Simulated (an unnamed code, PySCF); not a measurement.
This PySCF input computes a B3LYP/def2-TZVPD energy:

```python
from pyscf import gto, scf, dft

mol = gto.M(
    atom='''
    C    -0.95273326   -0.39101067    0.05280863
    C     0.45723761   -0.10827798    0.51663460
    Cl    1.25883918   -1.79896242    0.05950799
    Cl    1.14772050    1.09116141   -0.77441006
    Cl   -2.08758265    0.98740733    0.53967869
    H    -1.11745911   -0.49839477   -1.02245373
    H    -1.33217657   -1.25918047    0.58459201
    ''',
    basis='def2-tzvpd',
    charge=-1,
    spin=0,
    verbose=4,
)

mf = dft.RKS(mol, xc='b3lyp').density_fit(auxbasis='def2-universal-jkfit')
mf.grids.level = 3
mf.conv_tol = 1e-9
mf.max_cycle = 100
mf.max_memory = 1500
mf.kernel()
if not mf.converged:
    mf = mf.newton()
    mf.kernel(mf.make_rdm1())
mf.analyze()
```

Question: Write an input for the same energy in the unnamed code and say what it gives.

Answer: 
Unnamed-code input:
```yaml
crystal:
  periodic: [false, false, false]
  atoms:
    - {symbol: C, position_ang: [-0.95273326, -0.39101067, 0.05280863]}
    - {symbol: C, position_ang: [0.45723761, -0.10827798, 0.51663460]}
    - {symbol: Cl, position_ang: [1.25883918, -1.79896242, 0.05950799]}
    - {symbol: Cl, position_ang: [1.14772050, 1.09116141, -0.77441006]}
    - {symbol: Cl, position_ang: [-2.08758265, 0.98740733, 0.53967869]}
    - {symbol: H, position_ang: [-1.11745911, -0.49839477, -1.02245373]}
    - {symbol: H, position_ang: [-1.33217657, -1.25918047, 0.58459201]}
basis:
  gaussian:
    orbitals: def2-TZVPD
hamiltonian:
  xc: {name: B3LYP}
total_charge: -1
output: {forces: true}
```
It gives -1458.13621 Eh, and PySCF -1458.13626 Eh, a difference of 0.05 mEh, from the treatment of integrals and grids.

It need not be the lowest isomer of its formula. Whether it binds its extra electron was not tested at this geometry.
